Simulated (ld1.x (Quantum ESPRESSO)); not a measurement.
**Co ultrasoft: all-electron and pseudo phase curves**

Co, ultrasoft, made with ld1.x (Quantum ESPRESSO) 7.5 (PBEsol, fully relativistic). Core [Ne] 3s2, reference 3p6 3d7.5 4s1.5 4p0. Waves: 4s (bound): rcut 1.90, rcutus 2.65 bohr; 4s channel at 0.2 Ry: rcut 1.90, rcutus 2.65 bohr; 3p (bound): rcut 1.30, rcutus 1.70 bohr; 4p (bound, empty): rcut 1.30, rcutus 1.70 bohr; 3d (bound): rcut 1.00, rcutus 1.40 bohr; 3d channel at 4.9 Ry: rcut 1.00, rcutus 1.40 bohr. Local part: all-electron potential smoothed inside 1.40 bohr (lloc = -2). Core correction: none. Augmentation charge: PSQ, inside the norm-conserving radii.

Open shells are filled in proportion to 2j + 1 (rel_dist='average').

The phase is arctan(r·u′/u) with u = r·R(r), unwrapped; energies in Ry, scanned from -7 to 5 Ry. A pole is an energy at which the radial function vanishes at the test radius. The pseudo phase is shifted by a multiple of π to meet the all-electron one at the reference energy, and phase errors are pseudo minus all-electron; the curves can meet again beyond the range given. Levels narrower than the energy grid can be missing from the lists of poles. n/a: not evaluated, since a narrow level or a reset projector energy made the automatic matching unsafe.

Question: For each channel, where are the poles, and over which energies does the pseudopotential scatter like the atom?

Answer:

```csv
channel,radius (bohr),reference energy (Ry),"poles, all-electron","poles, pseudo",unbroken range about the reference energy with phases within 0.05 rad,phase error 1 Ry above the reference energy (rad)
s,2.89,-0.36,0.82,"0.82, 2.76",below 2.3,-0.000
p1/2,2.89,-0.07,"-4.71, 1.68","-4.71, 1.68",below 4.3,-0.000
p3/2,2.89,-0.07,1.72,1.71,n/a,n/a
d3/2,2.89,-0.45,"-0.38, 3.30","-0.38, 3.31",the whole range,+0.001
d5/2,2.89,-0.44,"-0.36, 3.31","-0.36, 3.31",the whole range,+0.001
```

Phases in the d5/2 channel:

| E (Ry) | all-electron | pseudo |
| --- | --- | --- |
| -7.00 | 1.442 | 1.442 |
| -6.74 | 1.439 | 1.439 |
| -6.48 | 1.437 | 1.437 |
| -6.22 | 1.434 | 1.434 |
| -5.96 | 1.431 | 1.431 |
| -5.70 | 1.428 | 1.428 |
| -5.44 | 1.425 | 1.425 |
| -5.18 | 1.422 | 1.422 |
| -4.92 | 1.418 | 1.418 |
| -4.66 | 1.414 | 1.414 |
| -4.40 | 1.409 | 1.409 |
| -4.14 | 1.405 | 1.405 |
| -3.88 | 1.399 | 1.399 |
| -3.62 | 1.394 | 1.394 |
| -3.36 | 1.387 | 1.387 |
| -3.10 | 1.380 | 1.380 |
| -2.84 | 1.372 | 1.372 |
| -2.58 | 1.363 | 1.363 |
| -2.32 | 1.352 | 1.352 |
| -2.06 | 1.340 | 1.340 |
| -1.80 | 1.325 | 1.325 |
| -1.54 | 1.305 | 1.305 |
| -1.28 | 1.279 | 1.279 |
| -1.02 | 1.238 | 1.238 |
| -0.76 | 1.150 | 1.150 |
| -0.50 | 0.129 | 0.129 |
| -0.24 | -1.753 | -1.753 |
| 0.02 | -1.883 | -1.883 |
| 0.28 | -1.978 | -1.977 |
| 0.54 | -2.099 | -2.098 |
| 0.80 | -2.297 | -2.295 |
| 1.06 | -2.682 | -2.677 |
| 1.32 | -3.357 | -3.350 |
| 1.58 | -3.960 | -3.955 |
| 1.84 | -4.273 | -4.270 |
| 2.10 | -4.437 | -4.435 |
| 2.36 | -4.535 | -4.534 |
| 2.62 | -4.601 | -4.601 |
| 2.88 | -4.651 | -4.650 |
| 3.14 | -4.690 | -4.689 |
| 3.40 | -4.723 | -4.723 |
| 3.66 | -4.754 | -4.754 |
| 3.92 | -4.784 | -4.784 |
| 4.18 | -4.815 | -4.815 |
| 4.44 | -4.850 | -4.850 |
| 4.70 | -4.892 | -4.892 |
| 4.96 | -4.947 | -4.947 |

Run time: the calculation behind this needed 4.1 s of wall time on one thread (processor not recorded).
